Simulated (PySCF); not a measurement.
PySCF input file for CH₄ClFOSi, SMILES F[Si](C)(Cl)O, PBE/def2-TZVP. Geometry: PBE0-D3(BJ)/def2-SVP. One conformer was computed; it need not be the lowest.

```python
import numpy as np
from pyscf import gto, scf, dft, lo
from pyscf.data import radii
from pyscf.prop.polarizability import rks as pol

mol = gto.M(
    atom='''
    C     1.79683951   -0.18540073   -0.79774146
    Si    0.02401452   -0.02047997   -0.34273707
    O    -0.82600160   -1.28051964   -0.96066497
    F    -0.58139838    1.36905136   -0.91189423
    Cl   -0.23630674    0.07903047    1.69897579
    H     2.21940482   -1.10484702   -0.36730281
    H     2.37169588    0.67337591   -0.42201430
    H     1.90457146   -0.22976608   -1.89197934
    H    -1.75509986   -1.36046176   -0.72415627
    ''',
    basis='def2-TZVP',
    charge=0,
    spin=0,
    max_memory=1600,
    verbose=4,
)
mf = dft.RKS(mol, xc='pbe').density_fit(auxbasis='def2-universal-jkfit')
mf.grids.level = 3
mf.conv_tol = 1e-10
mf.max_cycle = 100
mf.kernel()
mf.analyze()

# [left out here: the lines that compute and print the populations, bond orders and multipoles]
```

Output:

```
PySCF version 2.14.0

[INPUT] verbose = 4
[INPUT] num. atoms = 9
[INPUT] num. electrons = 58
[INPUT] charge = 0
[INPUT] spin (= nelec alpha-beta = 2S) = 0
[INPUT] symmetry False subgroup None
[INPUT] Mole.unit = angstrom
[INPUT] Symbol           X                Y                Z      unit          X                Y                Z       unit  Magmom
[INPUT]  1 C      1.796839510000  -0.185400730000  -0.797741460000 AA    3.395534563698  -0.350356602994  -1.507512877611 Bohr   0.0
[INPUT]  2 Si     0.024014520000  -0.020479970000  -0.342737070000 AA    0.045380865813  -0.038701534339  -0.647679195036 Bohr   0.0
[INPUT]  3 O     -0.826001600000  -1.280519640000  -0.960664970000 AA   -1.560916802453  -2.419831416727  -1.815393690764 Bohr   0.0
[INPUT]  4 F     -0.581398380000   1.369051360000  -0.911894230000 AA   -1.098683707466   2.587132120863  -1.723230349271 Bohr   0.0
[INPUT]  5 Cl    -0.236306740000   0.079030470000   1.698975790000 AA   -0.446555019989   0.149345943796   3.210598935367 Bohr   0.0
[INPUT]  6 H      2.219404820000  -1.104847020000  -0.367302810000 AA    4.194067269340  -2.087858277342  -0.694101715683 Bohr   0.0
[INPUT]  7 H      2.371695880000   0.673375910000  -0.422014300000 AA    4.481855663959   1.272496048780  -0.797491447650 Bohr   0.0
[INPUT]  8 H      1.904571460000  -0.229766080000  -1.891979340000 AA    3.599118444063  -0.434194963915  -3.575322785935 Bohr   0.0
[INPUT]  9 H     -1.755099860000  -1.360461760000  -0.724156270000 AA   -3.316658056662  -2.570900129344  -1.368457021687 Bohr   0.0

nuclear repulsion = 311.409588558281
number of shells = 75
number of NR pGTOs = 296
number of NR cGTOs = 191
basis = def2-TZVP
ecp = {}


******** <class 'pyscf.df.df_jk.DFRKS'> ********
method = DFRKS
initial guess = minao
damping factor = 0
level_shift factor = 0
DIIS = <class 'pyscf.scf.diis.CDIIS'>
diis_start_cycle = 1
diis_space = 8
diis_damp = 0
SCF conv_tol = 1e-10
SCF conv_tol_grad = None
SCF max_cycles = 100
direct_scf = False
XC library pyscf.dft.libxc version 7.1.2
    S. Lehtola, C. Steigemann, M. J. T. Oliveira, and M. A. L. Marques,  SoftwareX 7, 1–5 (2018)
XC functionals = pbe
    J. P. Perdew, K. Burke, and M. Ernzerhof,  Phys. Rev. Lett. 77, 3865 (1996)
    J. P. Perdew, K. Burke, and M. Ernzerhof,  Phys. Rev. Lett. 78, 1396 (1997)
    J. P. Perdew, K. Burke, and M. Ernzerhof,  Phys. Rev. Lett. 77, 3865 (1996)
    J. P. Perdew, K. Burke, and M. Ernzerhof,  Phys. Rev. Lett. 78, 1396 (1997)
radial grids:
    Treutler-Ahlrichs [JCP 102, 346 (1995); DOI:10.1063/1.469408] (M4) radial grids

becke partition: Becke, JCP 88, 2547 (1988); DOI:10.1063/1.454033
pruning grids: <function nwchem_prune>
grids dens level: 3
symmetrized grids: False
atomic radii adjust function: <function treutler_atomic_radii_adjust>
small_rho_cutoff = 0
Set gradient conv threshold to 1e-05
Initial guess from minao.
tot grids = 119760
init E= -965.294950442499
  HOMO = -0.34845586201996  LUMO = -0.0424767816660431  gap/eV = 8.32611
cycle= 1 E= -964.819684329133  delta_E= 0.475  |g|= 1.06  |ddm|= 2.49
  HOMO = -0.131390999126025  LUMO = 0.0276694736280727  gap/eV = 4.32826
cycle= 2 E= -964.192016134191  delta_E= 0.628  |g|= 2.12  |ddm|= 1.94
  HOMO = -0.263562131257959  LUMO = -0.0177876598515954  gap/eV = 6.68786
cycle= 3 E= -965.003213940249  delta_E= -0.811  |g|= 0.255  |ddm|= 1.48
  HOMO = -0.286052007512976  LUMO = -0.0110628371086205  gap/eV = 7.48284
cycle= 4 E= -965.016987561678  delta_E= -0.0138  |g|= 0.0933  |ddm|= 0.251
  HOMO = -0.287374980222033  LUMO = -0.0108774486134079  gap/eV = 7.52388
cycle= 5 E= -965.018434395061  delta_E= -0.00145  |g|= 0.0341  |ddm|= 0.0625
  HOMO = -0.284154269722428  LUMO = -0.010069035119522  gap/eV = 7.45824
cycle= 6 E= -965.018629365387  delta_E= -0.000195  |g|= 0.0111  |ddm|= 0.027
  HOMO = -0.284140375600862  LUMO = -0.0103013427421367  gap/eV = 7.45154
cycle= 7 E= -965.01864751003  delta_E= -1.81e-05  |g|= 0.00402  |ddm|= 0.00777
  HOMO = -0.284374581805256  LUMO = -0.0104125832283928  gap/eV = 7.45489
cycle= 8 E= -965.018650792159  delta_E= -3.28e-06  |g|= 0.000503  |ddm|= 0.00292
  HOMO = -0.284360426193546  LUMO = -0.0104204838047184  gap/eV = 7.45429
cycle= 9 E= -965.018650836524  delta_E= -4.44e-08  |g|= 0.000138  |ddm|= 0.000456
  HOMO = -0.284372746561676  LUMO = -0.0104176074549172  gap/eV = 7.45470
cycle= 10 E= -965.018650840278  delta_E= -3.75e-09  |g|= 6.93e-05  |ddm|= 0.000167
  HOMO = -0.284374743106404  LUMO = -0.0104212862508828  gap/eV = 7.45465
cycle= 11 E= -965.018650841403  delta_E= -1.13e-09  |g|= 2.49e-05  |ddm|= 6.32e-05
  HOMO = -0.284372580689034  LUMO = -0.0104204032278075  gap/eV = 7.45462
cycle= 12 E= -965.018650841541  delta_E= -1.38e-10  |g|= 3.47e-06  |ddm|= 2.04e-05
  HOMO = -0.284372362365116  LUMO = -0.0104202835688174  gap/eV = 7.45462
cycle= 13 E= -965.018650841543  delta_E= -1.59e-12  |g|= 1.32e-06  |ddm|= 3.05e-06
  HOMO = -0.284372355254158  LUMO = -0.0104202734445042  gap/eV = 7.45462
[...]
pop of  0 C 4py           0.00035
pop of  0 C 4pz           0.00039
pop of  0 C 3dxy          0.00056
pop of  0 C 3dyz          0.00103
pop of  0 C 3dz^2         0.00130
pop of  0 C 3dxz          0.00073
pop of  0 C 3dx2-y2       0.00184
pop of  0 C 4dxy          0.00067
pop of  0 C 4dyz          0.00007
pop of  0 C 4dz^2         0.00039
pop of  0 C 4dxz          0.00043
pop of  0 C 4dx2-y2       0.00013
pop of  0 C 4f-3          0.00012
pop of  0 C 4f-2          0.00002
pop of  0 C 4f-1          0.00003
pop of  0 C 4f+0          0.00119
pop of  0 C 4f+1          0.00014
pop of  0 C 4f+2          0.00007
pop of  0 C 4f+3          0.00098
pop of  1 Si 1s           1.99998
pop of  1 Si 2s           1.99958
pop of  1 Si 3s           0.85127
pop of  1 Si 4s           0.00904
pop of  1 Si 5s           0.00056
pop of  1 Si 2px          1.99981
pop of  1 Si 2py          1.99980
pop of  1 Si 2pz          1.99979
pop of  1 Si 3px          0.64192
pop of  1 Si 3py          0.47401
pop of  1 Si 3pz          0.56464
pop of  1 Si 4px          0.00951
pop of  1 Si 4py          0.01290
pop of  1 Si 4pz          0.01606
pop of  1 Si 5px          0.00174
pop of  1 Si 5py          0.00268
pop of  1 Si 5pz          0.00104
pop of  1 Si 6px          0.00022
pop of  1 Si 6py          0.00027
pop of  1 Si 6pz          0.00009
pop of  1 Si 3dxy         0.00996
pop of  1 Si 3dyz         0.01417
pop of  1 Si 3dz^2        0.01368
pop of  1 Si 3dxz         0.01176
pop of  1 Si 3dx2-y2      0.01481
pop of  1 Si 4dxy         0.00407
pop of  1 Si 4dyz         0.00349
pop of  1 Si 4dz^2        0.00494
pop of  1 Si 4dxz         0.00255
pop of  1 Si 4dx2-y2      0.00387
pop of  1 Si 4f-3         0.00142
pop of  1 Si 4f-2         0.00036
pop of  1 Si 4f-1         0.00158
pop of  1 Si 4f+0         0.00140
pop of  1 Si 4f+1         0.00098
pop of  1 Si 4f+2         0.00046
pop of  1 Si 4f+3         0.00092
pop of  2 O 1s            1.99993
pop of  2 O 2s            1.63372
pop of  2 O 3s            0.00291
pop of  2 O 4s            0.00119
pop of  2 O 5s            0.00012
pop of  2 O 2px           1.46324
pop of  2 O 2py           1.76194
pop of  2 O 2pz           1.82590
pop of  2 O 3px           0.00411
pop of  2 O 3py           0.00386
pop of  2 O 3pz           0.00429
pop of  2 O 4px           0.00053
pop of  2 O 4py           0.00107
pop of  2 O 4pz           0.00049
pop of  2 O 3dxy          0.00199
pop of  2 O 3dyz          0.00318
pop of  2 O 3dz^2         0.00236
pop of  2 O 3dxz          0.00189
pop of  2 O 3dx2-y2       0.00299
pop of  2 O 4dxy          0.00032
pop of  2 O 4dyz          0.00046
pop of  2 O 4dz^2         0.00028
pop of  2 O 4dxz          0.00018
pop of  2 O 4dx2-y2       0.00022
pop of  2 O 4f-3          0.00015
pop of  2 O 4f-2          0.00014
pop of  2 O 4f-1          0.00009
pop of  2 O 4f+0          0.00020
pop of  2 O 4f+1          0.00016
pop of  2 O 4f+2          0.00009
pop of  2 O 4f+3          0.00045
pop of  3 F 1s            1.99995
pop of  3 F 2s            1.84980
pop of  3 F 3s            0.00283
pop of  3 F 4s            0.00052
pop of  3 F 5s            0.00008
pop of  3 F 2px           1.89843
pop of  3 F 2py           1.81673
pop of  3 F 2pz           1.89723
pop of  3 F 3px           0.00244
pop of  3 F 3py           0.00081
pop of  3 F 3pz           0.00184
pop of  3 F 4px           0.00024
pop of  3 F 4py           0.00096
pop of  3 F 4pz           0.00026
pop of  3 F 3dxy          0.00228
pop of  3 F 3dyz          0.00219
pop of  3 F 3dz^2         0.00107
pop of  3 F 3dxz          0.00063
pop of  3 F 3dx2-y2       0.00215
pop of  3 F 4dxy          0.00042
pop of  3 F 4dyz          0.00039
pop of  3 F 4dz^2         0.00019
pop of  3 F 4dxz          0.00011
pop of  3 F 4dx2-y2       0.00039
pop of  3 F 4f-3          0.00005
pop of  3 F 4f-2          0.00005
pop of  3 F 4f-1          0.00004
pop of  3 F 4f+0          0.00003
pop of  3 F 4f+1          0.00001
pop of  3 F 4f+2          0.00004
pop of  3 F 4f+3          0.00007
pop of  4 Cl 1s           1.99999
pop of  4 Cl 2s           1.99963
pop of  4 Cl 3s           1.86285
pop of  4 Cl 4s           0.00175
pop of  4 Cl 5s           0.00023
pop of  4 Cl 2px          1.99989
pop of  4 Cl 2py          1.99989
pop of  4 Cl 2pz          1.99987
pop of  4 Cl 3px          1.91356
pop of  4 Cl 3py          1.91648
pop of  4 Cl 3pz          1.57449
pop of  4 Cl 4px          0.00156
pop of  4 Cl 4py          0.00073
pop of  4 Cl 4pz          0.00215
pop of  4 Cl 5px          0.00016
pop of  4 Cl 5py          0.00017
pop of  4 Cl 5pz          0.00070
pop of  4 Cl 6px          0.00012
pop of  4 Cl 6py          0.00007
pop of  4 Cl 6pz          0.00012
pop of  4 Cl 3dxy         0.00023
pop of  4 Cl 3dyz         0.00414
pop of  4 Cl 3dz^2        0.01184
pop of  4 Cl 3dxz         0.00410
pop of  4 Cl 3dx2-y2      0.00032
pop of  4 Cl 4dxy         0.00004
pop of  4 Cl 4dyz         0.00040
pop of  4 Cl 4dz^2        0.00062
pop of  4 Cl 4dxz         0.00046
pop of  4 Cl 4dx2-y2      0.00008
pop of  4 Cl 4f-3         0.00000
pop of  4 Cl 4f-2         0.00004
pop of  4 Cl 4f-1         0.00037
pop of  4 Cl 4f+0         0.00099
pop of  4 Cl 4f+1         0.00040
pop of  4 Cl 4f+2         0.00005
pop of  4 Cl 4f+3         0.00000
pop of  5 H 1s            0.84055
pop of  5 H 2s            0.00378
pop of  5 H 3s            0.00252
pop of  5 H 2px           0.00019
pop of  5 H 2py           0.00038
pop of  5 H 2pz           0.00010
pop of  6 H 1s            0.84186
pop of  6 H 2s            0.00392
pop of  6 H 3s            0.00251
pop of  6 H 2px           0.00026
pop of  6 H 2py           0.00032
pop of  6 H 2pz           0.00008
pop of  7 H 1s            0.84189
pop of  7 H 2s            0.00384
pop of  7 H 3s            0.00250
pop of  7 H 2px           0.00011
pop of  7 H 2py           0.00002
pop of  7 H 2pz           0.00054
pop of  8 H 1s            0.62392
pop of  8 H 2s            0.00713
pop of  8 H 3s            0.00640
pop of  8 H 2px           0.00070
pop of  8 H 2py           0.00138
pop of  8 H 2pz           0.00142
 [note: PySCF takes these on meta-Lowdin orbitals]
 ** Mulliken atomic charges  **
charge of    0C =     -0.63914
charge of    1Si =      1.32464
charge of    2O =     -0.71847
charge of    3F =     -0.48224
charge of    4Cl =     -0.29846
charge of    5H =      0.15248
charge of    6H =      0.15105
charge of    7H =      0.15110
charge of    8H =      0.35903
Dipole moment(X, Y, Z, Debye):  0.40146, -0.95358, -0.44939
Mulliken charges [-0.4674  0.6793 -0.4663 -0.2741 -0.2322  0.1466  0.1472  0.1458  0.3211] spin [0. 0. 0. 0. 0. 0. 0. 0. 0.]
lowdin charges [-0.4314 -0.3809 -0.0699  0.0264  0.2411  0.1443  0.1436  0.1444  0.1825] spin [0. 0. 0. 0. 0. 0. 0. 0. 0.]
meta_lowdin charges [-0.6391  1.3246 -0.7185 -0.4822 -0.2985  0.1525  0.1511  0.1511  0.359 ] spin [0. 0. 0. 0. 0. 0. 0. 0. 0.]
IAO charges [-0.7808  1.4687 -0.7678 -0.5168 -0.3213  0.1813  0.1797  0.1797  0.3773] spin [0. 0. 0. 0. 0. 0. 0. 0. 0.]
bond order C1-Si2: Mayer 1.039, Wiberg (Lowdin) 1.231
bond order Si2-O3: Mayer 1.278, Wiberg (Lowdin) 1.721
bond order Si2-F4: Mayer 1.156, Wiberg (Lowdin) 1.707
bond order Si2-Cl5: Mayer 1.166, Wiberg (Lowdin) 1.801
bond order C1-H6: Mayer 0.934, Wiberg (Lowdin) 0.887
bond order Si2-H6: Mayer 0.030, Wiberg (Lowdin) 0.103
bond order C1-H7: Mayer 0.938, Wiberg (Lowdin) 0.888
bond order Si2-H7: Mayer 0.026, Wiberg (Lowdin) 0.103
bond order C1-H8: Mayer 0.933, Wiberg (Lowdin) 0.885
bond order Si2-H8: Mayer 0.027, Wiberg (Lowdin) 0.103
bond order Si2-H9: Mayer 0.033, Wiberg (Lowdin) 0.110
bond order O3-H9: Mayer 0.874, Wiberg (Lowdin) 1.010
dipole / D [ 0.4015 -0.9536 -0.4494] traceless quadrupole (Buckingham) / D A [[ 8.1497  3.8693 -1.1782]
 [ 3.8693 -4.2209  0.2464]
 [-1.1782  0.2464 -3.9287]]
ESP charges [-0.6758  0.7149 -0.5872 -0.2675 -0.1979  0.1943  0.19    0.2249  0.4044]
Isotropic polarizability 50.9933831328
Polarizability anisotropy 10.1312185665
 [note: in bohr^3; PySCF takes this from the diagonal elements only, so it depends on the axes. The off-diagonal elements (xy 0.88, xz -3.61, yz 1.95) make the rotationally invariant anisotropy larger]
```

The run converged.

Cost: about 2.0 core-minutes (a rough figure).
